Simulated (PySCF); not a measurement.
All values below come from B3LYP-D3(BJ)/def2-TZVP in PySCF. All species are isolated molecules in the gas phase. One relaxed conformer stands for a flexible species; it need not be the lowest. B3LYP has the VWN-RPA correlation part, as in Gaussian. Excitations are Tamm–Dancoff values on a coarser integration grid. The basis has no diffuse functions, so Rydberg states are missing or too high.

Reference species (SMILES): `C=BCN` (neutral, multiplicity 1).

```
Property            Value
---------------  --------
S1–T1 gap (TDA)   0.39 eV
LUMO             -0.93 eV
```

Changed species: `[C@@H]1(CB1)N`.

Question: What does the change do to the S1–T1 gap (TDA) and LUMO?

Answer: the S1–T1 gap (TDA) goes up by 0.14 eV, to 0.53 eV; the LUMO drops by 0.50 eV, to -1.43 eV.
